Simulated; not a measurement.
Species: Fl107+. Configuration: [He] 2s2 2p3 (not the ground configuration). Method: scalar-relativistic Kohn-Sham, r2SCAN, spin-unpolarised, spherical densities, finite nucleus; meta-GGA in the generalised Kohn-Sham scheme; Fermi nuclear charge, rms radius 6.1 fm (estimated from 0.836 A^(1/3) + 0.57 fm); computed with a radial shooting solver on a logarithmic mesh with Libxc functionals.

Normalised radial functions P(r) = r R(r), r in bohr:

```
   r/bohr * 1s, o 2s, + 3s (the largest magnitude, 8.88, reaches the edge; | marks zero, & curves that meet)
 0.001267                             |   +   o          *
 0.001406                             |   +   o           *
  0.00156                             |   +   o            *
 0.001731                             |   +    o           *
 0.001921                             |    +   o            *
 0.002148                             |    +   o             *
 0.002384                             |    +   o              *
 0.002645                             |    +   o               *
 0.002935                             |    +   o               *
 0.003256                             |    +   o                *
 0.003613                             |    +   o                *
 0.004042                             |   +    o                 *
 0.004485                             |   +    o                 *
 0.004976                             |   +   o                  *
 0.005521                             |   +   o                  *
 0.006127                             |  +   o                   *
 0.006853                             |  +  o                   *
 0.007604                             | +  o                   *
 0.008437                             |+  o                    *
 0.009362                             + o                     *
  0.01039                             +o                    *
  0.01153                            &|                    *
  0.01289                          o+ |                  *
  0.01431                        o +  |                *
  0.01587                      o  +   |              *
  0.01761                    o   +    |            *
  0.01954                  o    +     |          *
  0.02169                 o     +     |        *
  0.02426               o      +      |       *
  0.02691              o       +      |     *
  0.02986              o        +     |   *
  0.03314             o          +    |  *
  0.03677              o          +   | *
  0.04113              o            + | *
  0.04563                o            +*
  0.05063                 o           |*+
  0.05618                   o         *    +
  0.06234                     o       *      +
  0.06917                       o     *        +
  0.07737                        o    *         +
  0.08585                          o  *          +
  0.09526                           o *          +
   0.1057                            o*         +
   0.1173                            o*        +
   0.1301                             &       +
   0.1456                             &     +
   0.1615                             &   +
   0.1792                             &  +
   0.1989                             & +
   0.2207                             &+
   0.2448                             &
   0.2739                             &
   0.3039                             &
   0.3372                             &
```

1s: eigenvalue -217231 eV, 0 radial nodes, <r> = 0.00945 bohr, 90 % of the charge inside 0.0181 bohr. 2s: eigenvalue -55402 eV, 1 radial node at r = 0.0107 bohr, <r> = 0.0390 bohr, 90 % of the charge inside 0.0618 bohr. 3s (empty): eigenvalue -22517 eV, 2 radial nodes at r = 0.00982, 0.0457 bohr, <r> = 0.0963 bohr, 90 % of the charge inside 0.142 bohr.

Timing: the run behind this took 0.04 s of wall time on one thread (processor not recorded).
